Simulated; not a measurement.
Ag(IH)Br (C3H4AgBrN2), relaxed as a singlet with RKS PBE0-D4/def2-SVP, starting from the GFN2-xTB geometry. Force threshold 0.02 eV/Å.

In the def2 sets Ag takes a core potential; there is no spin–orbit coupling.

Start:

```xyz
11

Ag   -0.537   -2.597   -0.652
Br   -1.008   -4.840   -1.211
C    -0.108   -0.535   -0.136
C     0.426    1.644   -0.274
C     0.195    1.364    1.029
N     0.236    0.475   -0.958
N    -0.127    0.035    1.084
H     0.338    0.372   -1.955
H     0.704    2.559   -0.754
H     0.233    1.988    1.897
H    -0.352   -0.465    1.929
```

```csv
step,energy (eV),largest force component (eV/Å),SCF passes
1,-80175.1238,1.392,18
2,-80175.1992,0.426,21
3,-80175.2031,0.066,22
4,-80175.2033,0.038,15
5,-80175.2033,0.005,13
```

Force components are those of the run's own axes.

End:

```xyz
11

Ag   -0.5237   -2.5295   -0.6351
Br   -1.0021   -4.8267   -1.2100
C    -0.1141   -0.5563   -0.1401
C     0.4276    1.6435   -0.2771
C     0.1951    1.3627    1.0318
N     0.2311    0.4613   -0.9563
N    -0.1296    0.0248    1.0777
H     0.3288    0.3425   -1.9566
H     0.7105    2.5709   -0.7664
H     0.2348    1.9960    1.9132
H    -0.3585   -0.4892    1.9189
```

By distances, no bond broke or formed. The bond that changes most is Ag1–C3, from 2.17 to 2.08 Å (atoms count from 1).

No frequencies were taken in this run, so the end may be a saddle point.

Hardware: 4 threads of Arm Neoverse V1 on a shared host. Wall time 23 s.
